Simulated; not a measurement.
Cost and result for the atomization energy of C3H7NSi (`C=C[SiH]1CN1`) (12 atoms, 12 bonds).

```xyz
12

C     0.831    1.619    0.903
C     1.060    0.986   -0.245
Si   -0.116   -0.230   -0.993
C    -0.568   -1.743   -0.064
N    -1.580   -0.650   -0.202
H    -0.082    1.462    1.470
H     1.542    2.321    1.329
H     1.989    1.199   -0.774
H    -0.159   -0.149   -2.470
H    -0.862   -2.684   -0.522
H    -0.108   -1.871    0.916
H    -1.947   -0.258    0.652
```

The species carries charge 0 and has multiplicity 1. The geometry is a stationary point of PBE0-D4/def2-TZVP. It is one conformer, not always the lowest. Program: an electronic-structure code. All runs use 4 threads of an Intel Xeon Platinum 8488C on a shared host. Times are those of one run each, without the atoms' runs, and a repeat can differ threefold. Electronic energies, without spin–orbit coupling; frozen cores. CCSD(T)/CBS adds CCSD(T) − MP2 in def2-TZVPP to the MP2 limit, and its time is that of the two runs behind it. T1 = 0.012. B3LYP takes the VWN-RPA correlation (the form of Gaussian; ORCA's B3LYP/G).

CCSD(T)/CBS is a level of theory with its own doubt, some kJ/mol a heavy atom from the limit and from the frozen cores, so smaller differences don't rank the functionals.

```json
{"level": "PBE-D4/def2-TZVPP (with forces)", "functions": "264", "wall time": "2.1 s", "atomization (kJ/mol)": "4695.7", "difference from CCSD(T)/CBS": "117.3", "per bond": "9.8"}
{"level": "PBE0-D4/def2-TZVPP", "functions": "264", "wall time": "2.3 s", "atomization (kJ/mol)": "4610.3", "difference from CCSD(T)/CBS": "31.9", "per bond": "2.7"}
{"level": "r2SCAN-D4/def2-TZVPP (with forces)", "functions": "264", "wall time": "3.2 s", "atomization (kJ/mol)": "4591.1", "difference from CCSD(T)/CBS": "12.7", "per bond": "1.1"}
{"level": "B3LYP-D4/def2-TZVPP (with forces)", "functions": "264", "wall time": "3.5 s", "atomization (kJ/mol)": "4594.5", "difference from CCSD(T)/CBS": "16.1", "per bond": "1.3"}
{"level": "B2PLYP/def2-TZVPP", "functions": "264", "wall time": "4.2 s", "atomization (kJ/mol)": "4538.8", "difference from CCSD(T)/CBS": "-39.6", "per bond": "-3.3"}
{"level": "ωB97X-V/def2-TZVPP", "functions": "264", "wall time": "5.5 s", "atomization (kJ/mol)": "4599.6", "difference from CCSD(T)/CBS": "21.2", "per bond": "1.8"}
{"level": "ωB97M-V/def2-TZVPP (with forces)", "functions": "264", "wall time": "7 s", "atomization (kJ/mol)": "4603.0", "difference from CCSD(T)/CBS": "24.6", "per bond": "2.1"}
{"level": "MP2/def2-QZVPP", "functions": "508", "wall time": "23 s", "atomization (kJ/mol)": "4592.5", "difference from CCSD(T)/CBS": "14.1", "per bond": "1.2"}
{"level": "CCSD(T)/def2-TZVPP", "functions": "264", "wall time": "87 s", "atomization (kJ/mol)": "4452.5", "difference from CCSD(T)/CBS": "-125.9", "per bond": "-10.5"}
{"level": "CCSD(T)/CBS(def2)", "functions": "–", "wall time": "110 s", "atomization (kJ/mol)": "4578.4", "difference from CCSD(T)/CBS": "0.0", "per bond": "0.0"}
```

The D4 term adds +39.8 kJ/mol with B3LYP and +20.9 kJ/mol with PBE0; it sums over pairs of atoms, weighted by their polarisabilities, and B3LYP, whose exchange is more repulsive, gets the larger term. In def2-TZVPP, CCSD(T) changes the Hartree–Fock value by +1168.4 kJ/mol (the triples alone add +74.2 kJ/mol) and MP2 changes it by +1233.4 kJ/mol; breaking electron pairs costs correlation energy, which Hartree–Fock lacks. From PBE to PBE0 (25 % exact exchange), in def2-TZVPP and without D4, the atomization energy moves by −81.6 kJ/mol: exact exchange takes away binding that semilocal exchange gives to molecules.
